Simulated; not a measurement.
Correlation energies from several functionals, in hartree. Species: Mt4+ [Rn] 5f14 6d5; Fr+ [Rn]; Mc [Rn] 5f14 6d10 7s2 7p3; Hf26+ [Kr] 4d10; Sr+ [Kr] 5s1. All-electron calculation, non-relativistic Kohn-Sham, PBE, spin-polarised, spherical densities, point nucleus. Program: a radial shooting solver on a logarithmic mesh with Libxc functionals. Every spin shell is full or empty, so the densities are truly spherical. Functionals are evaluated on that one density, not self-consistently.

functional,Mt4+,Fr+,Mc,Hf26+,Sr+
PW92,-11.601,-9.0607,-12.518,-5.3423,-3.4029
VWN5,-11.646,-9.0965,-12.566,-5.3631,-3.4182
Wigner,-5.6431,-4.6569,-6.1785,-2.5421,-1.9392
Chachiyo,-11.485,-8.9643,-12.395,-5.2963,-3.3552
PBEsol,-7.7940,-5.9942,-8.4608,-3.1980,-2.0856
LYP,-5.9026,-4.6951,-6.3906,-2.5723,-1.8086
PW91,-7.5027,-5.7486,-8.1368,-3.1078,-1.9817
revTPSS,-7.0517,-5.4037,-7.6634,-2.8498,-1.8535
r2SCAN,-7.0526,-5.4028,-7.6711,-2.8037,-1.8421
Tao-Mo,-6.8931,-5.2433,-7.4853,-2.7473,-1.7465

Cost: 5 timed runs behind this took 0.3 to 0.66 s of wall time each (median 0.51 s), on one thread (processor not recorded).
